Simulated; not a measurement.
Consider the redistribution: `[SiH3]C[SiH2][TeH]` + `S=C[CH2][GeH3]` → `[GeH3][CH2][TeH]` + `[SiH3]C[SiH2]C=S`.

Isolated molecules relaxed with PBE0-D4/def2-TZVP; ΔE leaves out vibrations. CBS: MP2 limit from def2 TZ/QZ plus the TZ coupled-cluster correction, frozen cores. def2 core potentials past Kr. For Ge, Te outer-core shells are correlated without core-valence functions, which leaves a few kJ/mol of doubt a bond. Scalar relativity is left out up to krypton. One conformer a species, not always the lowest.

```json
{"species": "`[SiH3]C[SiH2][TeH]`", "CCSD(T)/CBS(def2) energy (Eh)": "-888.77343"}
{"species": "`S=C[CH2][GeH3]`", "CCSD(T)/CBS(def2) energy (Eh)": "-2553.57019"}
{"species": "`[GeH3][CH2][TeH]`", "CCSD(T)/CBS(def2) energy (Eh)": "-2385.48206"}
{"species": "`[SiH3]C[SiH2]C=S`", "CCSD(T)/CBS(def2) energy (Eh)": "-1056.82930"}
```

**Question.** Work out ΔE.

**Answer.** ΔE = (-2385.48206) + (-1056.82930) − (-888.77343) − (-2553.57019) = 0.03226 Eh = +84.7 kJ/mol.

Largest T1 diagnostic among the species: 0.015.

In def2-TZVPP, CCSD(T) changes the Hartree–Fock value by −10.6 kJ/mol (the triples alone add −0.7 kJ/mol) and MP2 changes it by −4.2 kJ/mol.

Wall times of runs on species here (9 to 13 atoms): PBE0-D4/def2-TZVPP single point (4 runs), 2.8 to 8.5 s each; CCSD(T)/def2-TZVPP single point (4 runs), 2.3 to 7.2 min each. They ran on 4 threads of various AMD EPYC and Arm Neoverse processors (where recorded). Some hosts were shared, so the times are rough. The program was a development build.
